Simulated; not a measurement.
**A rate constant, worked out**

An elementary step of C2H4FI, singlet (C₂H₄FI (FCCI) → C₂H₃F (C=CF) + HI; I–C, C–H broken or loosened, I–H formed or tightened). The start structure is the reactant molecule, and the electronic barrier above it is 2.824 eV by CCSD(T) at an estimated basis limit (MP2 extrapolated from triple and quadruple zeta, plus CCSD(T) − MP2 in triple zeta). Program: an electronic-structure code. Basis: def2-TZVPP and def2-QZVPP. Cores are frozen in the correlated methods. Filled d shells of the heavier atoms are correlated. Core potentials replace the inner electrons of the atoms past krypton. The def2 sets are not built for correlating such inner shells, so the correlated values are less sure here. Extrapolation: Hartree–Fock as exp(−7.88 √X), correlation as X^−2.97. Harmonic wavenumbers at PBE0-D4/def2-TZVP, in cm⁻¹:

Start: 108, 242, 438, 539, 806, 956, 1008, 1125, 1200, 1220, 1296, 1415, 1447, 1492, 3035, 3100, 3117, 3183.

Saddle: 1573i, 107, 212, 265, 454, 635, 870, 954, 1009, 1156, 1167, 1249, 1309, 1404, 1584, 3145, 3194, 3308.

(1) Work out the transition-state-theory rate constant at 900 K from these numbers alone (harmonic vibrations; rotation, path degeneracy and anharmonicity left out), and the Wigner tunnelling factor. Use 1 cm⁻¹ = 1.2398 × 10⁻⁴ eV and k_B = 8.617 × 10⁻⁵ eV/K.

No T1 diagnostic of these runs exceeds 0.033. The T1 diagnostic is large here, which may signal multireference character or strong orbital relaxation, so CCSD(T) is less sure.

Results:

(1) Zero-point energies, half the sums: start 25727/2 cm⁻¹ = 1.5949 eV; saddle, real modes only, 22022/2 cm⁻¹ = 1.3652 eV.
Barrier with zero-point energy: 2.824 + 1.3652 − 1.5949 = 2.5943 eV.
k_BT = 0.07756 eV, so the barrier is 33.45 k_BT.
Vibrational partition functions from the zero-point level, ln q = −Σ ln(1 − exp(−hν/k_BT)): start 5.970, saddle 6.855.
k = (k_BT/h) exp(ln q‡ − ln q) exp(−E0/k_BT), with log₁₀(k_BT/h in s⁻¹) = 13.27: log₁₀ k = 13.27 + (0.885 − 33.45)/2.3026 = -0.87, so k ≈ 1 × 10^(-1) s⁻¹.
Wigner factor: 1 + (hν‡/k_BT)²/24 = 1 + (2.51)²/24 = 1.26. A change of 1 kcal/mol (0.043 eV) in the barrier would change k by a factor of 1.7 at this temperature.

For scale, one of the runs: CCSD(T)/def2-TZVPP, 199 basis functions (an equivalent command: `dft run in.yaml --threads 4`). Hardware: 4 CPU threads, shared host. Wall time 84 s; peak host memory 2.9 GiB.
